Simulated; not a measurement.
`CO[SiH](Cl)C#N` + CH₃SH → `CO[SiH](Cl)SC` + `C#N`  (ligand exchange at the Si–C bond)

Calculated with an electronic-structure code (gas phase, PBE0-D4/def2-TZVP geometries, no zero-point term in ΔE). CCSD(T)/CBS adds triple-zeta CCSD(T) − MP2 to the extrapolated MP2 energy (def2 sets, frozen cores). This one scheme is used for every species. Functionals use def2-TZVPP. Each species was taken in one conformer, which may not be the lowest.

```
         level  ΔE (kJ/mol)
       ωB97M-V        -23.4
MP2/def2-QZVPP        -26.0
```

Problem. What does CCSD(T)/CBS give? (An estimate is asked.)

Solution. Computed: -24.7 kJ/mol. The listed levels differ from it by 1.3, -1.3 kJ/mol.

Largest T1 diagnostic among the species: 0.014.

The D4 term adds −8.6 kJ/mol with B3LYP and −4.7 kJ/mol with PBE0; it sums over pairs of atoms, weighted by their polarisabilities, and B3LYP, whose exchange is more repulsive, gets the larger term. In def2-TZVPP, CCSD(T) changes the Hartree–Fock value by −10.2 kJ/mol (the triples alone add −2.1 kJ/mol) and MP2 changes it by −13.8 kJ/mol.

B3LYP here is the variant with VWN-RPA as its local correlation; programs differ in this.

CCSD(T)/CBS has its own doubt, a few kJ/mol and more with outer-core shells, so smaller differences from it don't rank the levels.

Wall-clock times of runs on species here: PBE0-D4/def2-TZVP relaxation (4 runs), 1.3 to 60 s each. They ran on 2 to 4 threads of various AMD EPYC, Arm Neoverse and Intel Xeon processors (where recorded), plus one NVIDIA H100 GPU for one of the runs. Some shared hosts and GPUs; development build.
